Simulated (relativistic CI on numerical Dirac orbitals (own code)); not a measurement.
Radial Dirac CI calculation of Pt61+.

Command:

```sh
python run_levels.py task.json out
```

Input:

```
atom Pt  Z=78  charge=61  electrons=17
nucleus A=195  rms_radius_fm=5.4270
hamiltonian dirac-coulomb  breit=on  qed=on  c_scale=1
orbitals kli  potential=per-configuration
slater_scale 0.6
correlation none
mixing on
grid step=0.0125 r_max=2.2
scf mixing=0.7 start=green max_iterations=30 tolerance=2e-08 node_fill=0.05
configurations
  [Ne] 3s2 3p5
  [Ne] 3s2 3p4 3d
end
```

Output:

```
SCF 1: [Ne] 3s2 3p5
 iter      energy (Ha)   residual   last orbital (Ha)
    1    -14294.979391   5.46e+00   -307.51451
    2    -14343.000462   1.48e+00   -260.99956
    3    -14346.663128   2.75e-02   -244.73160
    4    -14346.662459   3.06e-03   -244.67806
    5    -14346.662671   8.60e-05   -244.64831
    6    -14346.662668   9.76e-07   -244.64928
    7    -14346.662668   1.50e-07   -244.64927
    8    -14346.662668   9.61e-10   -244.64927
SCF 2: [Ne] 3s2 3p4 3d
 iter      energy (Ha)   residual   last orbital (Ha)
    1    -14276.042092   5.46e+00   -299.96938
    2    -14325.179293   1.48e+00   -248.84021
    3    -14328.892378   2.91e-02   -231.08160
    4    -14328.892275   3.26e-03   -231.05031
    5    -14328.892493   4.96e-05   -231.01804
    6    -14328.892496   1.30e-06   -231.01815
    7    -14328.892496   3.14e-07   -231.01816
    8    -14328.892496   5.08e-10   -231.01816
orbital energies (Ha): 1s -3054.4928  2s -678.8279  2p1/2 -659.8901  2p3/2 -595.1965  3s -268.7239  3p1/2 -261.4788  3p3/2 -244.6493
configuration averages (Ha): Dirac-Coulomb, Breit, QED
  3p5                         -14346.662668   17.694655   14.068451
  3p4 3d                      -14328.892496   17.501211   14.038385
levels: no., configuration, term, J, E (cm-1), weight
   1 3p5                    2P*  3/2              0.0  1.00
   2 3p4 3d                 2D   3/2        2077472.3  0.34
   3 3p4 3d                 4D   5/2        2112701.0  0.34
   4 3p4 3d                 4P   1/2        2121707.9  0.52
   5 3p4 3d                 2F   7/2        2121710.7  0.37
   6 3p4 3d                 2D   3/2        2236605.6  0.65
   7 3p4 3d                 2F   7/2        2891935.6  0.49
   8 3p4 3d                 4F   9/2        2899132.7  0.67
   9 3p4 3d                 2P   1/2        2962067.3  0.62
  10 3p4 3d                 2D   5/2        3061134.9  0.55
  11 3p4 3d                 2P   3/2        3100186.6  0.43
  12 3p4 3d                 2D   5/2        3127193.4  0.62
  13 3p5                    2P*  1/2        3635157.3  1.00
  14 3p4 3d                 4D   1/2        5639292.1  0.80
lowest total energy -14320.420576 Ha
end: converged
```

Against the reference input this run has: iteration limit 30, SCF mixing 0.7, Slater scale 0.6. The reference run ends at -14320.420578 Ha with Breit and QED terms.

Run time about 0.054 s of CPU on one thread of Neoverse-V2 (shared host).
